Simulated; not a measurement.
**Energy profile**

The step: C₄H₁₀Zn ([CH3][CH2][Zn][CH2][CH3]) + C₂H₇N (CNC) → C₄H₁₁NZn ([CH3][CH2][Zn][N]([CH3])[CH3]) + C₂H₆ (CC); bonds formed: C2–H6; dative contacts that become bonds: Zn1–N7; bonds broken: Zn1–C2, H6–N7 (atoms numbered as in the saddle structure below).

```xyz
25
angstrom
Zn -0.2017 -0.3090 0.6616
C 0.2917 1.5180 -0.6432
C -0.7400 1.6292 -1.7628
C -1.6658 -0.4242 1.9627
C -2.3730 0.9027 2.2250
H 0.9476 0.2320 -0.7088
N 1.3109 -1.0057 -0.4749
C 2.6193 -1.1049 0.1247
C 1.0694 -2.0181 -1.4746
H 1.2242 2.0203 -0.9296
H -0.0472 2.0863 0.2366
H -0.4173 1.0824 -2.6540
H -1.7080 1.2065 -1.4700
H -0.9318 2.6621 -2.0738
H -2.3797 -1.1696 1.5967
H -1.2651 -0.8345 2.8958
H -3.1921 0.7962 2.9454
H -2.8025 1.3243 1.3120
H -1.6899 1.6554 2.6281
H 2.8015 -0.2375 0.7689
H 2.7380 -2.0072 0.7408
H 3.4101 -1.1225 -0.6389
H 0.1131 -1.8365 -1.9741
H 1.8539 -2.0147 -2.2449
H 1.0344 -3.0309 -1.0483
```

Electronic energies by CCSD(T) at an estimated basis limit (MP2 extrapolated from triple and quadruple zeta, plus CCSD(T) − MP2 in triple zeta), on PBE0-D4/def2-TZVP structures; C6H17NZn, closed shell; no counterpoise correction. Basis: def2-TZVPP and def2-QZVPP; cores frozen in the correlated methods. The 3s and 3p shells of Cu and Zn are frozen; filled d shells are correlated. Extrapolation: Hartree–Fock as exp(−7.88 √X), correlation as X^−2.97.

Give the profile in eV, counted from the separated reactants. (To be estimated.)

By the calculation:
```json
{"point": "separated: C4H10Zn (linked as [CH3][CH2][Zn][CH2][CH3]; Zn1, C2, C3, C4, C5, H10, H11, H12, H13, H14, H15, H16, H17, H18, H19; singlet) + C2H7N (linked as [CH3][NH][CH3]; H6, N7, C8, C9, H20, H21, H22, H23, H24, H25; singlet)", "eV": "0.000"}
{"point": "start structure", "eV": "-0.551"}
{"point": "saddle", "eV": "1.032"}
{"point": "end structure", "eV": "-0.599"}
{"point": "separated: C4H11NZn (linked as [CH3][CH2][Zn][N]([CH3])[CH3]; Zn1, C4, C5, N7, C8, C9, H15, H16, H17, H18, H19, H20, H21, H22, H23, H24, H25; singlet) + C2H6 (linked as [CH3][CH3]; C2, C3, H6, H10, H11, H12, H13, H14; singlet)", "eV": "-0.461"}
```

No T1 diagnostic of these runs exceeds 0.014.

The step is the kind of exchange with an N–H group that builds nitride films in atomic layer and chemical vapour deposition.

For scale, one of the runs: CCSD(T)/def2-TZVPP, 519 basis functions, launched by `dft run in.yaml --threads 11 --pin off --events-out ev --progress --plain --max-ram 174080MiB --backend cuda --devices 0, --max-vram 75GiB`. The run took 34 s on 11 CPU threads of an AMD EPYC 7R13 and one NVIDIA H100 (shared host), with 1.5 GiB of host memory at its peak.
